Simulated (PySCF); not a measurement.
Series: (BN)n clusters. Gas-phase values, no solvent. Each species was relaxed from one start; no search for lower structures was made at this level. Multiplicities of some members were assumed. All members: neutral, multiplicity 1. Level: PBE-D3(BJ)/def2-SVP // PBE0-D3(BJ)/def2-SVP (PySCF).  A name that tells of a start says where the relaxation began, not where it ended.

```csv
species,n (atoms other than H),n^(−1/2),HOMO–LUMO gap (eV)
B12N12 cluster started as a cage of squares and hexagons,24,0.2041,5.06
B9N9 cluster started as three stacked hexagons,18,0.2357,4.98
B6N6 cluster started as a hexagonal prism,12,0.2887,4.08
B4N4 cluster started as a cube,8,0.3536,3.28
B3N3 cluster started as a six-membered ring,6,0.4082,withheld
```

Q: Fit HOMO–LUMO gap = a + b·x to the 4 complete rows by least squares, with x = n^(−1/2). Give a, b and the rms residual, and predict the withheld value.

A: Means of the 4 rows: x̄ = 0.27053, ȳ = 4.35 eV. Σ(x − x̄)² = 0.012857 and Σ(x − x̄)(y − ȳ) = -0.1629, so b = -12.670 and a = ȳ − b·x̄ = 7.778 eV. The rms residual is 0.117 eV. At x = 0.4082 the line gives 2.61 eV, outside the range of the fitted rows. The run for B3N3 cluster started as a six-membered ring gave 3.80 eV, so the line is off by 1.19 eV, more than twice the rms residual.

Codes: PySCF.
